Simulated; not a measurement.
All-electron atom: Bh III in [Rn] 5f14 6d3 7p2 (not the ground configuration).

Calculated with a radial shooting solver on a logarithmic mesh with Libxc functionals: scalar-relativistic Kohn-Sham, r2SCAN, spin-polarised, spherical densities, finite nucleus; open shells are filled with parallel spins first (spin-orbit coupling, left out, can overturn this in heavy ions); meta-GGA in the generalised Kohn-Sham scheme; Fermi nuclear charge, rms radius 5.97 fm (estimated from 0.836 A^(1/3) + 0.57 fm).

Energy parts (eV):
| part | energy |
|---|---|
| total | -1128822.08 |
| kinetic | 1439852.85 |
| electron-nucleus | -2957397.59 |
| Hartree | 405708.75 |
| exchange-correlation | -16986.10 |

Orbitals (lengths in bohr, moments of r in powers of bohr; <r^-3> diverges for s and p1/2):
| orbital | occ. | eigenvalue (eV) | <r^-3> | <r^4> | <r> |
|---|---|---|---|---|---|
| 1s up | 1 | -170061.8 | - | 8.311e-08 | 0.01069 |
| 1s down | 1 | -170061.8 | - | 8.311e-08 | 0.01069 |
| 2s up | 1 | -33918.93 | - | 0.00001044 | 0.04482 |
| 2s down | 1 | -33918.79 | - | 0.00001044 | 0.04482 |
| 2p up | 3 | -26290.02 | 93310 | 0.00001161 | 0.04411 |
| 2p down | 3 | -26289.88 | 93310 | 0.00001161 | 0.04411 |
| 3s up | 1 | -9003.883 | - | 0.0003685 | 0.1164 |
| 3s down | 1 | -9003.866 | - | 0.0003685 | 0.1164 |
| 3p up | 3 | -6948.332 | 24110 | 0.0005120 | 0.1246 |
| 3p down | 3 | -6948.311 | 24110 | 0.0005120 | 0.1246 |
| 3d up | 5 | -5571.633 | 2256 | 0.0004085 | 0.1146 |
| 3d down | 5 | -5571.554 | 2256 | 0.0004085 | 0.1146 |
| 4s up | 1 | -2525.829 | - | 0.006953 | 0.2488 |
| 4s down | 1 | -2525.732 | - | 0.006953 | 0.2488 |
| 4p up | 3 | -1857.835 | 6860 | 0.01072 | 0.2754 |
| 4p down | 3 | -1857.765 | 6859 | 0.01072 | 0.2754 |
| 4d up | 5 | -1330.847 | 601.7 | 0.01310 | 0.2845 |
| 4d down | 5 | -1330.750 | 601.7 | 0.01310 | 0.2845 |
| 4f up | 7 | -823.6253 | 140.3 | 0.01242 | 0.2720 |
| 4f down | 7 | -823.5251 | 140.3 | 0.01242 | 0.2720 |
| 5s up | 1 | -639.0567 | - | 0.1069 | 0.4983 |
| 5s down | 1 | -638.7410 | - | 0.1070 | 0.4983 |
| 5p up | 3 | -421.7298 | 1854 | 0.1881 | 0.5704 |
| 5p down | 3 | -421.4893 | 1852 | 0.1882 | 0.5706 |
| 5d up | 5 | -234.2329 | 141.3 | 0.3389 | 0.6494 |
| 5d down | 5 | -234.0312 | 141.3 | 0.3378 | 0.6493 |
| 5f up | 7 | -61.7682 | 21.55 | 1.185 | 0.8294 |
| 5f down | 7 | -61.2334 | 21.78 | 1.120 | 0.8228 |
| 6s up | 1 | -124.2811 | - | 2.196 | 1.056 |
| 6s down | 1 | -123.2744 | - | 2.130 | 1.050 |
| 6p up | 3 | -69.9042 | 324.9 | 5.552 | 1.319 |
| 6p down | 3 | -67.7768 | 337.8 | 5.209 | 1.302 |
| 6d up | 3 | -27.1442 | 14.13 | 27.01 | 1.891 |
| 6d down | 0 | -23.4552 | 15.35 | 24.90 | 1.848 |
| 7p up | 2 | -16.7466 | 47.11 | 197.0 | 3.259 |

The highest occupied level is 7p up at -16.747 eV. The configuration is held as typed, so some empty levels lie below it. The electron density at the nucleus is 2.566e+07 e/bohr^3 (large components only). Spin moment in Bohr magnetons: 5. The spin density at the nucleus is -132.5 e/bohr^3 (1s -2.6, 2s -8.2, 3s 7.1, 4s 11.6, 5s 3.5, 6s -143.9).

Time and hardware: the run behind this took 0.77 s of wall time on one thread (processor not recorded).
